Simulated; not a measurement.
The gradient vanishes at this geometry of [GaH2Cl2]−.

```xyz
5

Ga    -0.1936    -0.1936     0.0000
Cl     2.1621    -0.1222     0.0000
Cl    -0.1222     2.1621     0.0000
H     -1.8131    -0.0332     0.0000
H     -0.0332    -1.8131     0.0000
```
Charge -1, spin multiplicity 1.

**Question.** A frequency calculation with PBE0/def2-TZVPD, restricted follows. What does it show?

**Answer.** First-order saddle, 589i cm⁻¹. Harmonic wavenumbers (cm⁻¹): 589i, 166, 179, 289, 583, 696 (the lowest ones). The lowest imaginary mode moves mainly H4, H5. Stepping along it and relaxing lowers the energy by 44.1 kcal/mol: the bonds are kept, in a shape that is tetrahedral (that point against this one: Cl–Ga 2.27 against 2.36 Å; sorted bond angles differing by up to 65°), and the point group is then C2v (minimum).
